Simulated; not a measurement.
Isolated molecules relaxed with PBE0-D4/def2-TZVP; ΔE leaves out vibrations. CCSD(T)/CBS adds triple-zeta CCSD(T) − MP2 to the extrapolated MP2 energy (def2 sets, frozen cores). This one scheme is used for every species. DFT in def2-TZVPP. One conformer a species, not always the lowest.

Consider the hydrogenolysis of a C–Al bond: `BO[CH2][AlH2]` + H₂ → `BOC` + `[AlH3]`.

CCSD(T)/CBS gives -38.6 kJ/mol.

Task: Another level gave -43.2 kJ/mol. Which?
A. revPBE-D4/def2-TZVPP
B. B97M-V/def2-TZVPP
C. B2PLYP/def2-TZVPP
D. MP2/def2-TZVPP

Result: C. B2PLYP -43.2, MP2/def2-TZVPP -37.6, revPBE-D4 -29.9, B97M-V -50.8 kJ/mol.

Largest T1 diagnostic among the species: 0.014.

The D4 term adds +7.1 kJ/mol with B3LYP and +3.9 kJ/mol with PBE0; it sums over pairs of atoms, weighted by their polarisabilities, and B3LYP, whose exchange is more repulsive, gets the larger term. In def2-TZVPP, CCSD(T) changes the Hartree–Fock value by +27.5 kJ/mol (the triples alone add +5.0 kJ/mol) and MP2 changes it by +31.6 kJ/mol.

B3LYP here is the variant with VWN-RPA as its local correlation; programs differ in this.

CCSD(T)/CBS has its own doubt, a few kJ/mol and more with outer-core shells, so smaller differences from it don't rank the levels.

Wall times of runs on species here (2 to 10 atoms): revPBE-D4/def2-TZVPP single point (4 runs), 0.1 to 2.7 s each; PBE0-D4/def2-TZVP vibrational analysis (4 runs), 0.15 s to 2.4 min each. They ran on 2 to 4 threads of Arm Neoverse V1 or Intel Xeon Platinum 8259CL (where recorded). Some hosts were shared, and the program was a development build.
